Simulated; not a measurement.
Consider the formal exchange of groups at a Ge–B bond: `C[B](F)[GeH3]` + `NC[SiH3]` → `NC[SiH2][GeH3]` + `CBF`.

Computed with an electronic-structure code on PBE0-D4/def2-TZVP structures; ΔE is electronic, products minus reactants. CBS: MP2 limit from def2 TZ/QZ plus the TZ coupled-cluster correction, frozen cores. This one scheme is used for every species. Functionals use def2-TZVPP. B3LYP here is the variant with VWN-RPA as its local correlation; programs differ in this. For Ge outer-core shells are correlated without core-valence functions, which leaves a few kJ/mol of doubt a bond. Scalar relativity is left out up to krypton. Each species was taken in one conformer, which may not be the lowest.

```
             level  ΔE (kJ/mol)  difference from CCSD(T)/CBS
           PBE0-D4        -34.0                         -2.3
           ωB97M-V        -30.3                          1.4
               PBE        -30.2                          1.5
            r2SCAN        -30.9                          0.8
             B3LYP        -28.8                          2.9
     HF/def2-TZVPP        -29.7                          2.0
    MP2/def2-TZVPP        -32.8                         -1.1
   CCSD/def2-TZVPP        -30.4                          1.3
SCS-MP2/def2-QZVPP        -31.4                          0.3
     MP2/CBS(def2)        -33.8                         -2.1
       CCSD(T)/CBS        -31.7                            0
```

Largest T1 diagnostic among the species: 0.013.

The D4 term adds −3.2 kJ/mol with B3LYP and −2.0 kJ/mol with PBE0; it sums over pairs of atoms, weighted by their polarisabilities, and B3LYP, whose exchange is more repulsive, gets the larger term.

CCSD(T)/CBS has its own doubt, a few kJ/mol and more with outer-core shells, so smaller differences from it don't rank the levels.

Wall-clock times of runs on species here (7 to 13 atoms): PBE0-D4/def2-TZVPP single point (4 runs), 1.2 to 4.2 s each; wB97M-V/def2-TZVPP single point (4 runs), 4 to 15 s each; PBE0-D4/def2-TZVP relaxation (4 runs), 9 to 48 s each; PBE0-D4/def2-TZVP vibrational analysis (3 runs), 48 to 81 s each. They ran on 2 to 4 threads of various AMD EPYC and Arm Neoverse processors. The hosts were shared, so the times are rough. The program was a development build.
